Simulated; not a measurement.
Consider the formal exchange of groups at the Al–F bond: `[CH3][Al]([F])[SH]` + `CCCCl` → `[CH3][Al]([SH])[Cl]` + `CCCF`.

Computed with an electronic-structure code on PBE0-D4/def2-TZVP structures; ΔE is electronic, products minus reactants. CCSD(T)/CBS adds triple-zeta CCSD(T) − MP2 to the extrapolated MP2 energy (def2 sets, frozen cores). DFT in def2-TZVPP. B3LYP here is the variant with VWN-RPA as its local correlation; programs differ in this. HSE06 is defined as in plane-wave codes. One conformer a species, not always the lowest.

| level | ΔE (kJ/mol) | difference from CCSD(T)/CBS |
| --- | --- | --- |
| LDA (SPW92) | 35.3 | -8.0 |
| B97M-V | 32.6 | -10.7 |
| PBE0-D4 | 32.8 | -10.5 |
| BHLYP-D4 | 32.8 | -10.5 |
| CAM-B3LYP-D4 | 35.7 | -7.6 |
| PBE | 34.6 | -8.7 |
| revPBE | 33.3 | -10.0 |
| B3LYP | 35.5 | -7.8 |
| HSE06 | 31.8 | -11.5 |
| CAM-B3LYP | 35.3 | -8.0 |
| HF/def2-SVP | 6.9 | -36.4 |
| MP2/def2-SVP | 33.0 | -10.3 |
| HF/def2-TZVPP | 23.9 | -19.4 |
| MP2/def2-TZVPP | 46.3 | 3.0 |
| SCS-MP2/def2-TZVPP | 43.4 | 0.1 |
| MP2/def2-QZVPP | 49.2 | 5.9 |
| CCSD(T)/CBS | 43.3 | 0 |

Largest T1 diagnostic among the species: 0.011.

In def2-TZVPP, CCSD(T) changes the Hartree–Fock value by +15.9 kJ/mol (the triples alone add +1.6 kJ/mol) and MP2 changes it by +22.3 kJ/mol. At CCSD(T), def2-SVP lies −16.7 kJ/mol from the extrapolated value and def2-TZVPP −3.5 kJ/mol.

CCSD(T)/CBS has its own doubt, a few kJ/mol and more with outer-core shells, so smaller differences from it don't rank the levels.

Wall times of runs on species here (8 to 11 atoms): CCSD(T)/def2-SVP single point (4 runs), 1.9 to 5 s each; CAM-B3LYP-D4/def2-TZVPP single point (4 runs), 1.7 to 4.5 s each; MP2/def2-QZVPP single point (4 runs), 13 to 34 s each; PBE0-D4/def2-TZVP vibrational analysis (4 runs), 71 s to 3.3 min each. They ran on 2 to 4 threads of Arm Neoverse V1 or Intel Xeon Platinum 8175M (where recorded). Some hosts were shared, and the program was a development build.
